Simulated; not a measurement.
The californium ion Cf3+, 95 electrons, occupied as [Rn] 5f9. All-electron calculation, non-relativistic Kohn-Sham, TPSS, spin-polarised, spherical densities, point nucleus; open shells are filled with parallel spins first (spin-orbit coupling, left out, can overturn this in heavy ions); meta-GGA in the generalised Kohn-Sham scheme; relativity is left out, which matters for an element this heavy. Program: a radial shooting solver on a logarithmic mesh with Libxc functionals.

Unscreened Slater integrals over Kohn-Sham orbitals (hartree). They are taken over the spin-up orbitals. Empty in this configuration: 6d.

integral,value
"F0(5f,5f)",0.87562
"F2(5f,5f)",0.43988
"F4(5f,5f)",0.28904
"F6(5f,5f)",0.21293
"F0(5f,6p)",0.62537
"F2(5f,6p)",0.25213
"G2(5f,6p)",0.13420
"G4(5f,6p)",0.10381
"F0(5f,6s)",0.67573
"G3(5f,6s)",0.14790
"F0(5f,6d)",0.49286
"F2(5f,6d)",0.15444
"F4(5f,6d)",0.079468
"G1(5f,6d)",0.069081
"G3(5f,6d)",0.056823
"G5(5f,6d)",0.044273
"F0(6p,6p)",0.53527
"F2(6p,6p)",0.29499
"F0(6p,6s)",0.56137
"G1(6p,6s)",0.38855
"F0(6p,6d)",0.45004
"F2(6p,6d)",0.22855
"G1(6p,6d)",0.26858
"G3(6p,6d)",0.16877
"F0(6s,6s)",0.59303
"F0(6s,6d)",0.46340
"G2(6s,6d)",0.18320
"F0(6d,6d)",0.39929
"F2(6d,6d)",0.21538
"F4(6d,6d)",0.14474

Derived for the open shells (J is the average intra-shell exchange parameter used in DFT+U). 5f: F4/F2 = 0.657, F6/F2 = 0.484, J = (286 F2 + 195 F4 + 250 F6)/6435 = 0.03658 hartree.

Timing: the run behind this needed 0.23 s on one thread (processor not recorded).
